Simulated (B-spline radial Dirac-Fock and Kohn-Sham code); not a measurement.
X-ray scattering factor of Th²⁸⁺

System: the Th²⁸⁺ ion, [Kr] 4d10 4f14 5s2.

Level of theory: configuration-average Dirac-Fock orbitals; an atomic code on a B-spline grid. f₀ is the Fourier transform of the spherical electron density, S the Waller-Hartree incoherent function, and s = sin θ/λ. The electron scattering factor follows from the Mott-Bethe formula f_e = 0.023934 Å⁻¹·(Z − f₀)/s².

```
s (Å⁻¹)      f₀       S  f_e (Å)
      0  62.000   0.000        –
   0.06  61.840   0.141  187.219
   0.08  61.716   0.249  105.775
    0.1  61.557   0.388   68.077
   0.12  61.363   0.555   47.597
   0.15  61.010   0.856   30.838
   0.19  60.424   1.347   19.609
   0.23  59.714   1.927   13.703
   0.29  58.432   2.937    8.984
   0.36  56.645   4.268    6.160
   0.45  53.972   6.123    4.258
   0.56  50.301   8.467    3.030
    0.7  45.319  11.426    2.182
   0.87  39.321  14.902    1.603
   1.09  32.370  19.148    1.161
   1.36  25.682  23.805    0.832
   1.69  20.199  28.680    0.585
   2.11  16.221  34.033    0.397
   2.63  13.454  39.521    0.265
   3.28  10.825  44.454    0.176
   4.08   8.097  48.444    0.118
   5.09   5.948  51.838    0.078
   6.35   4.735  54.673    0.051
```

f₀ starts at the number of electrons, 62, and has fallen to half at s ≈ 1.15 Å⁻¹. The sum of ⟨r²⟩ over the electrons is 6.054 bohr². For an ion f_e diverges as s goes to zero, because of the net charge.

Values without a named source are computed, but for edge energies of neutral atoms, which are taken from tables.
